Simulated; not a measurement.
Cm47+, configuration [Kr] 4d10 4f3.

Method: scalar-relativistic Kohn-Sham, PBEsol, spin-polarised, spherical densities, finite nucleus; open shells are filled with parallel spins first (spin-orbit coupling, left out, can overturn this in heavy ions); Fermi nuclear charge, rms radius 5.8153 fm; computed with a radial shooting solver on a logarithmic mesh with Libxc functionals.

Energy parts (eV):
part                       energy
total                  -809837.76
kinetic                 976173.25
electron-nucleus      -1958906.09
Hartree                 184159.13
exchange-correlation    -11264.06

Orbitals (lengths in bohr, moments of r in powers of bohr; r(max) is where P^2 peaks):
orbital  occ.  eigenvalue (eV)    r(max)      <r>
1s up       1        -130797.6  0.007513  0.01281
1s down     1        -130797.6  0.007513  0.01281
2s up       1        -26594.13   0.04520  0.05372
2s down     1        -26593.87   0.04520  0.05372
2p up       3        -22154.81   0.03909  0.05065
2p down     3        -22154.57   0.03909  0.05065
3s up       1        -8368.602    0.1280   0.1381
3s down     1        -8362.974    0.1280   0.1380
3p up       3        -7143.215    0.1317   0.1429
3p down     3        -7137.175    0.1317   0.1428
3d up       5        -6157.503    0.1078   0.1301
3d down     5        -6152.792    0.1077   0.1300
4s up       1        -3558.592    0.2773   0.2850
4s down     1        -3550.973    0.2774   0.2852
4p up       3        -3129.040    0.2950   0.3030
4p down     3        -3122.085    0.2951   0.3032
4d up       5        -2742.455    0.2924   0.3045
4d down     5        -2735.474    0.2925   0.3049
4f up       3        -2382.612    0.2421   0.2822
4f down     0        -2374.099    0.2424   0.2826

The highest occupied level is 4f up at -2382.6 eV. The electron density at the nucleus is 9.624e+06 e/bohr^3 (large components only). The spin density at the nucleus is -82.3 e/bohr^3 (1s 0.1, 2s -22.5, 3s -184.8, 4s 124.9). The density falls to 0.001 e/bohr^3 at r = 0.89 bohr. Summed over all electrons, <r^2> = 2.549 bohr^2, which gives a Langevin (diamagnetic) susceptibility term of -2.02 x 10^-6 cm^3/mol. For comparison, the ionisation energy in NIST's Atomic Spectra Database is 2410 eV (theoretical). In exact Kohn-Sham theory the highest level is minus the ionisation energy, but local and semilocal functionals leave it too shallow, through self-interaction and a potential that decays too fast; potentials with the right tail come closer. Spin moment in Bohr magnetons: 3.

Timing: the run behind this took 0.21 s of wall time on one thread (processor not recorded).
